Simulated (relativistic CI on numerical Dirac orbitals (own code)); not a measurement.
**Lr⁶⁰⁺: q coefficients and field-shift factors**

Calculated at this level of theory: Dirac-Coulomb-Breit CI, orbitals from a KLI potential per configuration, derivatives by finite differences, unscaled Slater integrals, QED left out (own radial code, finite nucleus).

Configuration list (outside the closed core [Ar] 3d10): 4s²4p⁶4d⁷, 4s²4p⁶4d⁶4f, 4s²4p⁵4d⁸, 4s²4p⁴4d⁹, 4s4p⁶4d⁸, 4p⁶4d⁹, 4s²4p⁶4d⁶5s, 4s4p⁵4d⁹. Levels of other configurations are missing.

With x = (α/α₀)² − 1 an excitation energy changes as ω = ω₀ + qx; K = 2q/ω₀ is the relative enhancement. Terms are leading LS components, so labels can repeat. The field-shift factor is F = δν/δ⟨r²⟩ for the transition from the lowest level.

Lowest level 4s²4p⁶4d⁷ ⁴F9/2.

```
           Level  ω₀ (cm⁻¹)   q (cm⁻¹)      K  F (GHz/fm²)
 4s²4p⁶4d⁷ ²P3/2      60693       5031  0.166        -4.09
 4s²4p⁶4d⁷ ²D5/2     102327       9404  0.184          1.8
 4s²4p⁶4d⁷ ⁴F7/2     789207     845900   2.14          129
 4s²4p⁶4d⁷ ⁴F9/2     824791     840600   2.04          129
 4s²4p⁶4d⁷ ⁴P3/2     837611     848600   2.03          129
 4s²4p⁶4d⁷ ⁴P5/2     851699     851100      2          129
 4s²4p⁶4d⁷ ²P1/2     854685     848300   1.99          124
4s²4p⁶4d⁷ ²H11/2     872076     839200   1.92          132
 4s²4p⁶4d⁷ ²F7/2     906559     847500   1.87          130
 4s²4p⁶4d⁷ ²F5/2     920510     843400   1.83          130
 4s²4p⁶4d⁷ ²D3/2    1015290     850100   1.67          134
 4s²4p⁶4d⁷ ⁴F5/2    1614102   1.69e+06   2.09          256
 4s²4p⁶4d⁷ ⁴P3/2    1635622  1.694e+06   2.07          254
```

At this charge energies of transitions that change n are usually good to better than 1 %, and those within a shell (Δn = 0) to a few per cent.
